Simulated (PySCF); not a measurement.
## Computed vibrations of [Dy(HCOO)3]−

[Dy(HCOO)3]− (singlet in the valence; each metal's 4f electrons, 10 of them, lie in its core potential, out of spins and levels). PySCF 2.14.0, RKS PBE0, Dy lcecp-0-SVP with ECP56, O def2-SVP, C def2-SVP, H def2-SVP; non-relativistic Hamiltonian with scalar-relativistic core potentials where named; density fitting; no spin-orbit coupling. Central differences of gradients.

```xyz
13

Dy    0.0000    0.0000    0.0000
O     2.2829   -0.2493    1.0850
O     2.2829    0.2493   -1.0850
C     2.8566    0.0000    0.0000
H     3.9816    0.0000    0.0000
O    -0.9256    2.1017    1.0850
O    -1.3574    1.8524   -1.0850
C    -1.4283    2.4739    0.0000
H    -1.9908    3.4482    0.0000
O    -1.3573   -1.8525    1.0850
O    -0.9256   -2.1017   -1.0850
C    -1.4283   -2.4739    0.0000
H    -1.9908   -3.4482    0.0000
```

Run from Python with OMP_NUM_THREADS=4. Where DIIS fails, smearing, a level shift and second-order steps follow.
It took 5.3 min on 4 threads of AMD EPYC (Zen 3) (shared host).

Q: What are the harmonic wavenumbers and infrared intensities?

A: Modes are labelled in D3; negative numbers are unstable modes, those under 60 cm⁻¹ near the noise; a finer grid moves soft modes by up to 10 cm⁻¹.
```csv
cm⁻¹,km/mol,symmetry
41,0.0,a1
48,1.9,e
48,1.9,e
61,10.3,a2
65,0.1,e
65,0.1,e
178,1.4,a2
196,5.2,e
196,5.2,e
198,16.5,a2
206,0.1,e
206,0.1,e
216,0.0,a1
236,107.5,e
236,107.5,e
803,89.5,e
803,89.5,e
814,0.0,a1
1077,0.1,a2
1077,1.8,e
1077,1.8,e
1379,1.9,e
1379,1.9,e
1379,66.6,a2
1434,243.1,e
1434,243.1,e
1439,0.0,a1
1724,37.2,e
1724,37.2,e
1744,1314.1,a2
2882,469.7,e
2882,469.7,e
2888,0.0,a1
```

Q: Is this a minimum?

A: Yes, within the noise of the softest modes. Ideal gas at 298.15 K and 1 bar: S = 506.7 J/(mol K), Cp = 166.5 J/(mol K), H − H(0 K) = 36.9 kJ/mol (rigid rotor, harmonic modes, spin degeneracy alone, that of the 4f electrons in the core included; the modes under 60 cm⁻¹ make these uncertain).

An lcecp potential fixes the number of 4f electrons, so in runs with it no electron can move into or out of that shell; real Dy(II) is rare or takes another configuration.
